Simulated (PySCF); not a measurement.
Lowest empty level (eV) of eight silicon and germanium compounds: PBE beside r2SCAN, computed with PySCF for isolated molecules in the bases named; differences from unrounded values. The eight are the first of their class met in an unordered collection, after screening for sound electronic states; none was chosen by its value. Each molecule has one DFT geometry for both levels.

```
molecule                                                                                                                   basis  r2SCAN
--------------------------------------------------------------------------------------------------------------------  ----------  ------
C₂H₅FO₂Si, SMILES C[Si@H](F)C(=O)O                                                                                     def2-TZVP   -1.84
H6OSeSi2, SMILES [SiH3]O[Se][SiH3]                                                                                     def2-TZVP   -2.65
ClH6NSSi2, SMILES N[SiH2]S[SiH2]Cl                                                                                     def2-TZVP   -0.76
C2H7ClSi2, SMILES Cl[Si@@H]1CC[SiH2]1                                                                                  def2-TZVP   -0.90
C5H12Si, SMILES CC1([SiH3])CCC1                                                                                        def2-TZVP    0.33
Ge(SiH3)2 (GeH₆Si₂), SMILES [SiH3][Ge][SiH3] (connectivity only; charge and spin as stated), neutral, multiplicity 1  def2-TZVPD   -4.17
C₃H₅ClOSi, SMILES C1[Si@H](OC=C1)Cl                                                                                    def2-TZVP   -0.46
CH8N2Si3, SMILES C1=N[SiH2][SiH2]N[SiH2]1                                                                              def2-TZVP   -2.27
```

Problem. Estimate the PBE values and say how PBE differs from r2SCAN over the set. (An estimate is asked for; the answer gives what the named calculation found.)

Solution. 
| molecule | PBE | difference |
|---|---|---|
| C₂H₅FO₂Si, SMILES C[Si@H](F)C(=O)O | -2.02 | -0.18 |
| H6OSeSi2, SMILES [SiH3]O[Se][SiH3] | -2.80 | -0.15 |
| ClH6NSSi2, SMILES N[SiH2]S[SiH2]Cl | -1.09 | -0.33 |
| C2H7ClSi2, SMILES Cl[Si@@H]1CC[SiH2]1 | -1.17 | -0.27 |
| C5H12Si, SMILES CC1([SiH3])CCC1 | -0.11 | -0.44 |
| Ge(SiH3)2 (GeH₆Si₂), SMILES [SiH3][Ge][SiH3] (connectivity only; charge and spin as stated), neutral, multiplicity 1 | -4.27 | -0.09 |
| C₃H₅ClOSi, SMILES C1[Si@H](OC=C1)Cl | -0.72 | -0.26 |
| CH8N2Si3, SMILES C1=N[SiH2][SiH2]N[SiH2]1 | -2.43 | -0.16 |
PBE lies below r2SCAN in 8 and above it in 0 of the eight; the mean signed difference is -0.24 and the largest -0.44 eV.
